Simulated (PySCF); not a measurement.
Members of one series of related molecules.

All values: B3LYP/def2-SVPD (PySCF) at PBE0-D3(BJ)/def2-SVP geometries, gas phase, one conformer each. Core orbitals are frozen in the response; Δα² is half the sum of the squared differences of the principal polarisabilities. The calculation is non-relativistic, for selenium and bromine too.

(1) Rank by dipole moment, highest first.
A. `CN(C)[Se]N(C)C`
B. `N#C[Se]C#N`
C. `[SiH3][Se][SiH3]`
D. `Cl[Se]Cl`
E. `C[Se]C`
F. `[H][Se][H]`

(2) Rank by HOMO energy, lowest first.
A. `C[Se]C`
B. `CN(C)[Se]N(C)C`
C. `C#C[Se]C#C`
D. `Cl[Se]Cl`
E. `Br[Se]Br`
F. `CO[Se]OC`

Results:

(1) B (3.78 D), A (1.75 D), E (1.49 D), D (1.12 D), C (0.85 D), F (0.67 D).

(2) D (-6.94 eV), E (-6.74 eV), C (-6.47 eV), F (-6.28 eV), B (-5.95 eV), A (-5.81 eV).

All values together:

```json
{"SMILES": "C[Se]C", "change": "parent", "formula": "C2H6Se", "μ (D)": "1.49", "HOMO (eV)": "-5.81", "LUMO (eV)": "-0.11", "α (Å³)": "8.34", "Δα (Å³)": "2.01", "electrons": "52", "α per electron (Å³)": "0.160"}
{"SMILES": "CN(C)[Se]N(C)C", "change": "ligand (both): Me to NMe2", "formula": "C4H12N2Se", "μ (D)": "1.75", "HOMO (eV)": "-5.95", "LUMO (eV)": "0.15", "α (Å³)": "14.61", "Δα (Å³)": "3.16", "electrons": "84", "α per electron (Å³)": "0.174"}
{"SMILES": "[H][Se][H]", "change": "ligand (both): Me to H", "formula": "H2Se", "μ (D)": "0.67", "HOMO (eV)": "-6.89", "LUMO (eV)": "-0.44", "α (Å³)": "4.70", "Δα (Å³)": "0.22", "electrons": "36", "α per electron (Å³)": "0.130"}
{"SMILES": "Br[Se]Br", "change": "ligand (both): Me to Br", "formula": "SeBr2", "μ (D)": "0.65", "HOMO (eV)": "-6.74", "LUMO (eV)": "-3.47", "α (Å³)": "11.16", "Δα (Å³)": "6.29", "electrons": "104", "α per electron (Å³)": "0.107"}
{"SMILES": "Cl[Se]Cl", "change": "ligand (both): Me to Cl", "formula": "SeCl2", "μ (D)": "1.12", "HOMO (eV)": "-6.94", "LUMO (eV)": "-3.24", "α (Å³)": "8.67", "Δα (Å³)": "4.31", "electrons": "68", "α per electron (Å³)": "0.127"}
{"SMILES": "CO[Se]OC", "change": "ligand (both): Me to OMe", "formula": "C2H6O2Se", "μ (D)": "0.61", "HOMO (eV)": "-6.28", "LUMO (eV)": "-1.26", "α (Å³)": "9.61", "Δα (Å³)": "3.01", "electrons": "68", "α per electron (Å³)": "0.141"}
{"SMILES": "C#C[Se]C#C", "change": "ligand (both): Me to CCH", "formula": "C4H2Se", "μ (D)": "0.40", "HOMO (eV)": "-6.47", "LUMO (eV)": "-0.94", "α (Å³)": "10.76", "Δα (Å³)": "7.34", "electrons": "60", "α per electron (Å³)": "0.179"}
{"SMILES": "[SiH3][Se][SiH3]", "change": "ligand (both): Me to SiH3", "formula": "H6SeSi2", "μ (D)": "0.85", "HOMO (eV)": "-6.83", "LUMO (eV)": "-0.70", "α (Å³)": "12.92", "Δα (Å³)": "4.20", "electrons": "68", "α per electron (Å³)": "0.190"}
{"SMILES": "N#C[Se]C#N", "change": "ligand (both): Me to CN", "formula": "C2N2Se", "μ (D)": "3.78", "HOMO (eV)": "-8.41", "LUMO (eV)": "-2.54", "α (Å³)": "8.35", "Δα (Å³)": "4.88", "electrons": "60", "α per electron (Å³)": "0.139"}
{"SMILES": "F[Se]F", "change": "ligand (both): Me to F", "formula": "SeF2", "μ (D)": "2.03", "HOMO (eV)": "-7.13", "LUMO (eV)": "-2.87", "α (Å³)": "4.34", "Δα (Å³)": "0.57", "electrons": "52", "α per electron (Å³)": "0.083"}
```

Conformers: `CN(C)[Se]N(C)C`; `CO[Se]OC`.

**Question.** Give the shifts from the parent, `C[Se]C`.

**Answer.** 
```csv
SMILES,change in μ (D),change in HOMO (eV),change in LUMO (eV),change in mean α (Å³)
CN(C)[Se]N(C)C,+0.26,-0.14,+0.26,+6.27
[H][Se][H],-0.82,-1.08,-0.33,-3.64
Br[Se]Br,-0.84,-0.93,-3.36,+2.82
Cl[Se]Cl,-0.37,-1.13,-3.13,+0.33
CO[Se]OC,-0.88,-0.47,-1.15,+1.27
C#C[Se]C#C,-1.09,-0.66,-0.83,+2.42
[SiH3][Se][SiH3],-0.64,-1.02,-0.59,+4.58
N#C[Se]C#N,+2.29,-2.60,-2.43,+0.01
F[Se]F,+0.54,-1.32,-2.76,-4.00
```

**Question.** How closely does the mean polarisability follow the number of electrons in this set?

**Answer.** The correlation coefficient is 0.72; α per electron runs from 0.083 to 0.190 Å³.

Timing: 10 timed runs behind this (TDDFT B3LYP/def2-SVPD; inputs of 3 to 19 atoms) took 1 s to 2.1 min of wall time each (median 7.5 s), on one thread of Arm Neoverse N1 or Arm Neoverse V1 (where recorded). Some hosts were shared with other jobs.
